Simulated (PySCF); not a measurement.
# Electron correlation in Db⁶⁹⁺ (dubnium, charge +69)

[Kr], closed-shell 1S. All numbers are calculated (PySCF 2.14, the spin-free X2C one-electron Hamiltonian (Gaussian nucleus), in an even-tempered Gaussian basis (17 s from 12 bohr⁻², ratio 2.5; 14 p from 16 bohr⁻², ratio 2.5; 7 d from 29 bohr⁻², ratio 2.5; 4 f from 78 bohr⁻², ratio 2.7; 4 g from 120 bohr⁻², ratio 2.7)). Frozen: [Ne]; 26 electrons correlated; the 26 highest virtual orbitals of each spin left out.

```json
{"level": "CCSD", "correlation energy (mhartree)": "-1344.2"}
{"level": "(T)", "correlation energy (mhartree)": "-1.54"}
{"level": "CCSD(T)", "correlation energy (mhartree)": "-1345.7"}
```

Diagnostics: T1 = 0.00013, D1 = 0.0003, largest double amplitude 0.015.

Cost of the coupled-cluster step: 93 s of wall time on 2 threads of Neoverse-V2 (shared host), for 26 correlated electrons.

At this charge the one-electron X2C treatment keeps the bare 1/r₁₂, with no two-electron picture change or Breit term. The effect here is smaller than on the frozen 1s shell; and a scalar Hamiltonian misses the large spin-orbit splitting of the p shells, which matters for ns² → np² pairs.
